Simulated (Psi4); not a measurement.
Here is a job for Psi4.
```
memory 2 GB

molecule mol {
-1 2
  S    -0.901900    0.443900    0.487000
  S     0.900200    0.457200   -0.477800
  H    -1.530600   -0.450500   -0.292300
  H     1.532400   -0.450600    0.283100
}

set basis cc-pvdz
set reference uhf

energy('ccsd')
print_variables()
```

Question: Estimate the total energy that CCSD/cc-pVDZ (Psi4 1.11) returns for this input.

Answer: -1592.908279 Ry

Question: What is the computed SCF-reference <S^2> (CCSD/cc-pVDZ)?

Answer: 0.763

Question: What coupled-cluster correlation energy (without the perturbative part) does CCSD/cc-pVDZ give?

Answer: -0.3236 Eh

A gas-phase anion may not be bound at this level; its values then depend on the basis.

These values belong to the state on which the SCF converged, which isn't shown to be the lowest.
